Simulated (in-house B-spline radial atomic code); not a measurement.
Configurations of the mendelevium ion Md⁶⁺, with energies counted from [Rn] (5f5/2)6 (5f7/2)3. Computed with a B-spline radial code for spherical atoms: Dirac-Hartree-Fock, average of each configuration as written, Fermi nucleus of rms radius 5.89206 fm. Energies include first-order Breit, QED and recoil terms.

Occupations are held fixed; configurations that lie above the ionisation limit could autoionise.

```json
{"configuration": "[Rn] (5f5/2)5 (5f7/2)4", "E - E(ref) (eV)": "3.6307", "highest orbital": "5f7/2", "its <r> (bohr)": "0.949"}
{"configuration": "[Rn] (5f5/2)2 (5f7/2)7", "E - E(ref) (eV)": "10.09", "highest orbital": "5f7/2", "its <r> (bohr)": "0.9452"}
{"configuration": "[Xe] 4f14 5d10 (5f5/2)1 (5f7/2)8 6s2 (6p1/2)2 (6p3/2)3 7s1", "E - E(ref) (eV)": "51.892", "highest orbital": "7s1/2", "its <r> (bohr)": "2.42"}
{"configuration": "[Xe] 4f14 5d10 (5f5/2)4 (5f7/2)5 6s2 (6p1/2)1 (6p3/2)4 (6g9/2)1", "E - E(ref) (eV)": "110.64", "highest orbital": "6g9/2", "its <r> (bohr)": "5.856"}
```

Task: Order these further configurations by energy, lowest first.
A. [Rn] (5f5/2)4 (5f7/2)5
B. [Xe] 4f14 (5d3/2)4 (5d5/2)5 (5f5/2)6 (5f7/2)3 6s2 6p6 10s1
C. [Rn] (5f5/2)2 (5f7/2)6 (8d3/2)1
D. [Xe] 4f14 5d10 (5f5/2)1 (5f7/2)8 6s2 (6p1/2)1 (6p3/2)4 (10g9/2)1
E. [Rn] (5f5/2)6 (5f7/2)2 (10p3/2)1

Result: A (6.5235 eV), E (80.975 eV), C (83.28 eV), D (126.16 eV), B (222.52 eV).

Time and hardware: 10 timed runs behind this needed 1.3 to 2.4 s of wall time each (median 1.7 s), on one thread (processor not recorded).
